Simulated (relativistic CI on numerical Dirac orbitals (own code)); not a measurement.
# Line list: Electric-dipole lines, No VI

Calculated at this level of theory: Dirac-Coulomb-Breit CI, orbitals from a KLI potential per configuration, model QED, valence Slater integrals scaled by 0.85, P86 correlation energy added to each configuration (own radial code, finite nucleus).

Configuration list (outside the closed core [Xe] 4f14 5d10): 5f11.6s2.6p6, 5f13.6s2.6p4, 5f12.6s2.6p5, 5f10.6s2.6p6.6d, 5f10.6s2.6p6.7s, 5f10.6s2.6p6.7p, 5f10.6s2.6p6.8s, 5f10.6s2.6p6.8p, 5f13.6p6, 5f13.6s.6p5, 5f12.6s.6p6. Levels of other configurations are missing.

```tsv
λ vac (Å)	Lower	Upper	A (s⁻¹)	E lower (cm⁻¹)	E upper (cm⁻¹)
486.23	5f11.6s2.6p6 4I°_15/2 [1]	5f10.6s2.6p6.6d 2K_13/2 [198]	8.08e+07	0.0	205664.7
492.22	5f11.6s2.6p6 4I°_15/2 [1]	5f10.6s2.6p6.6d 4L_15/2 [180]	6.91e+07	0.0	203160.7
494.65	5f11.6s2.6p6 4I°_15/2 [1]	5f10.6s2.6p6.6d 4K_17/2 [176]	1.30e+08	0.0	202161.8
499.17	5f11.6s2.6p6 4I°_15/2 [1]	5f10.6s2.6p6.6d 4H_13/2 [168]	2.82e+08	0.0	200332.4
505.39	5f11.6s2.6p6 4I°_15/2 [1]	5f10.6s2.6p6.6d 4I_15/2 [156]	1.40e+08	0.0	197867.5
507.74	5f11.6s2.6p6 4I°_15/2 [1]	5f10.6s2.6p6.6d 6H_13/2 [152]	1.08e+08	0.0	196950.7
511.70	5f11.6s2.6p6 4I°_15/2 [1]	5f10.6s2.6p6.6d 4I_15/2 [144]	2.76e+08	0.0	195425.7
511.95	5f11.6s2.6p6 2G°_9/2 [2]	5f10.6s2.6p6.6d 4H_7/2 [196]	5.12e+08	10022.8	205354.9
516.32	5f11.6s2.6p6 4I°_15/2 [1]	5f10.6s2.6p6.6d 6I_15/2 [134]	6.73e+07	0.0	193678.5
517.23	5f11.6s2.6p6 2H°_11/2 [3]	5f10.6s2.6p6.6d 2H_11/2 [199]	3.47e+08	12367.0	205705.2
520.13	5f11.6s2.6p6 4I°_15/2 [1]	5f10.6s2.6p6.6d 4H_13/2 [127]	8.80e+07	0.0	192260.0
522.75	5f11.6s2.6p6 2G°_9/2 [2]	5f10.6s2.6p6.6d 2G_9/2 [171]	1.89e+08	10022.8	201319.6
524.63	5f11.6s2.6p6 2P°_3/2 [4]	5f10.6s2.6p6.6d 2F_5/2 [197]	2.71e+08	14818.3	205429.0
527.48	5f11.6s2.6p6 2H°_11/2 [3]	5f10.6s2.6p6.6d 4G_11/2 [174]	2.60e+08	12367.0	201945.9
532.01	5f11.6s2.6p6 2H°_11/2 [3]	5f10.6s2.6p6.6d 4H_13/2 [168]	1.18e+08	12367.0	200332.4
533.56	5f11.6s2.6p6 2P°_3/2 [4]	5f10.6s2.6p6.6d 4F_5/2 [177]	4.66e+08	14818.3	202237.0
534.18	5f11.6s2.6p6 2G°_9/2 [2]	5f10.6s2.6p6.6d 6G_9/2 [153]	1.98e+08	10022.8	197226.4
534.73	5f11.6s2.6p6 4I°_15/2 [1]	5f10.6s2.6p6.6d 4I_15/2 [112]	2.68e+08	0.0	187009.7
534.89	5f11.6s2.6p6 4I°_15/2 [1]	5f10.6s2.6p6.6d 4H_13/2 [111]	9.64e+07	0.0	186955.1
535.28	5f11.6s2.6p6 2H°_11/2 [3]	5f10.6s2.6p6.6d 4G_11/2 [163]	1.66e+08	12367.0	199184.4
535.59	5f11.6s2.6p6 4I°_13/2 [5]	5f10.6s2.6p6.6d 4I_13/2 [185]	1.54e+08	16924.1	203634.7
541.76	5f11.6s2.6p6 2H°_11/2 [3]	5f10.6s2.6p6.6d 6H_13/2 [152]	9.08e+07	12367.0	196950.7
542.96	5f11.6s2.6p6 4I°_15/2 [1]	5f10.6s2.6p6.6d 6L_17/2 [109]	6.58e+07	0.0	184175.9
544.79	5f11.6s2.6p6 4I°_15/2 [1]	5f10.6s2.6p6.6d 4I_15/2 [108]	2.82e+08	0.0	183556.9
555.47	5f11.6s2.6p6 4I°_13/2 [5]	5f10.6s2.6p6.6d 6H_13/2 [152]	1.62e+08	16924.1	196950.7
555.89	5f11.6s2.6p6 2H°_11/2 [3]	5f10.6s2.6p6.6d 4H_13/2 [127]	8.75e+07	12367.0	192260.0
556.25	5f11.6s2.6p6 4I°_15/2 [1]	5f10.6s2.6p6.6d 6H_15/2 [101]	1.26e+08	0.0	179775.7
560.82	5f11.6s2.6p6 4I°_15/2 [1]	5f10.6s2.6p6.6d 6I_17/2 [96]	2.18e+08	0.0	178310.3
561.99	5f11.6s2.6p6 2G°_9/2 [2]	5f10.6s2.6p6.6d 4G_11/2 [114]	4.79e+08	10022.8	187960.7
572.78	5f11.6s2.6p6 2H°_11/2 [3]	5f10.6s2.6p6.6d 4H_13/2 [111]	1.57e+08	12367.0	186955.1
```

Terms are leading LS components. Brackets give the number of a level in order of energy, since labels repeat. The list gives strong lines, with weight on those to low levels, without lines whose two gauges differ by over a factor of 2.5, among the lowest 200 of 2805 levels, so that lines to higher ones, which can be the strongest, are missing. Levels whose partners in the same complex of configurations lie outside the list can be far off, and so can their lines. Rates are taken at the computed energies, electric ones in the length gauge.

At this charge configurations can still be misplaced by up to about 7 % of their energy. Levels and lines within the n = 5 or 6 shells can be off by up to 10 % or somewhat more, and those that change n by about 2 %, since core polarisation is missing. Levels that differ in their count of f electrons can be misplaced by several ten thousand cm⁻¹, since the correlation energy of f electrons is missing or only estimated; rates across such gaps can be off by orders of magnitude.

(1) From the table, what is the radiative lifetime of 5f10.6s2.6p6.6d 6H_13/2?

## Answers

(1) The listed rates from this level add up to about 3.60e+08 s⁻¹, 98 % of its decay; with all channels τ = 2.73e-09 s.

LS names give the leading component of a level, which can be under half, so a name can repeat, a term be missing and a line seem to break the LS rules.

Run time: a run of the calculation behind this took 3 s of wall time on one thread (processor not recorded).
